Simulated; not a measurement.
Program: an electronic-structure code. Geometries: PBE0-D4/def2-TZVP. ΔE: electronic, gas phase. CCSD(T)/CBS is the MP2 limit (def2-TZVPP, def2-QZVPP) plus CCSD(T) − MP2 in def2-TZVPP, frozen cores. DFT in def2-TZVPP. B3LYP here is the variant with VWN-RPA as its local correlation; programs differ in this. Elements past krypton have def2 core potentials. For Sb outer-core shells are correlated without core-valence functions, which leaves a few kJ/mol of doubt a bond. One conformer a species, not always the lowest.

`C[SiH](Cl)[SbH2]` + `CCN` → `CC[NH][SbH2]` + `C[SiH2]Cl`  (cleavage of the Sb–Si bond)

```
             level  ΔE (kJ/mol)  difference from CCSD(T)/CBS
            PBE-D4         61.0                         10.0
         r2SCAN-D4         55.1                          4.1
           PBE0-D4         62.9                         11.9
          B3LYP-D4         51.5                          0.5
           ωB97X-V         48.8                         -2.2
           ωB97M-V         51.3                          0.3
            B2PLYP         47.4                         -3.6
               PBE         59.8                          8.8
            r2SCAN         54.9                          3.9
              PBE0         61.5                         10.5
             B3LYP         49.3                         -1.7
     HF/def2-TZVPP         43.8                         -7.2
    MP2/def2-TZVPP         48.2                         -2.8
SCS-MP2/def2-TZVPP         42.0                         -9.0
   CCSD/def2-TZVPP         47.4                         -3.6
CCSD(T)/def2-TZVPP         47.3                         -3.7
     HF/def2-QZVPP         41.8                         -9.2
    MP2/def2-QZVPP         49.6                         -1.4
SCS-MP2/def2-QZVPP         43.5                         -7.5
      HF/CBS(def2)         41.5                         -9.5
     MP2/CBS(def2)         51.9                          0.9
    CCSD/CBS(def2)         51.1                          0.1
       CCSD(T)/CBS         51.0                            0
```

Largest T1 diagnostic among the species: 0.012.

In def2-TZVPP, CCSD(T) changes the Hartree–Fock value by +3.5 kJ/mol (the triples alone add −0.1 kJ/mol) and MP2 changes it by +4.3 kJ/mol.

CCSD(T)/CBS has its own doubt, a few kJ/mol and more with outer-core shells, so smaller differences from it don't rank the levels.

Wall-clock times of runs on species here (8 to 12 atoms): PBE-D4/def2-TZVPP single point (4 runs), 1.2 to 3.3 s each; B3LYP-D4/def2-TZVPP single point (4 runs), 1.6 to 7 s each; wB97X-V/def2-TZVPP single point (4 runs), 3.1 to 11 s each; wB97M-V/def2-TZVPP single point (4 runs), 4.1 to 15 s each; PBE0-D4/def2-TZVP relaxation (4 runs), 7.5 to 34 s each; CCSD(T)/def2-TZVPP single point (4 runs), 19 s to 4.7 min each. They ran on 2 to 4 threads of Arm Neoverse V1 (where recorded). Some hosts were shared, and the program was a development build.
